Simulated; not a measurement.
Values are calculated unless marked as measured or tabulated.
Orbital eigenvalues (eV) of the americium ion Am3+, [Rn] 5f6, at several levels of relativity; Dirac values are averaged over j with weights 2j + 1. Spin-unpolarised spherical Kohn-Sham, PBE, point nucleus unless stated (finite: rms radius 5.9048 fm), a radial shooting solver on a logarithmic mesh with Libxc functionals. A level marked "c x" has the speed of light scaled by that factor and shares open shells by 2j + 1; other Dirac levels either fill j = l - 1/2 first or share by 2j + 1.

shell,non-rel.,scalar-rel.,"scalar-rel., finite nucleus","Dirac, 2j+1 shares, finite nucleus","change of magnitude, last against first (%)"
3p,-4507.8,-4917.8,-4918.2,-4995.8,+10.82
3d,-3965.8,-3952.3,-3952.7,-3937.6,-0.71
4s,-1248.4,-1602.5,-1599.5,-1592.4,+27.56
4p,-1112.9,-1218.7,-1218.9,-1239.7,+11.39
4d,-859.97,-851.79,-851.90,-848.42,-1.34
4f,-508.32,-469.21,-469.30,-466.77,-8.17
5s,-291.88,-381.61,-380.83,-378.94,+29.83
5p,-238.34,-261.12,-261.16,-266.38,+11.76
5d,-144.19,-139.34,-139.37,-138.67,-3.83
6s,-61.185,-77.751,-77.593,-77.203,+26.18
6p,-45.999,-48.711,-48.719,-49.678,+8.00
5f,-36.341,-29.551,-29.563,-29.312,-19.34

Time and hardware: 4 timed runs behind this needed 0.13 to 0.19 s of wall time each, on one thread (processor not recorded).
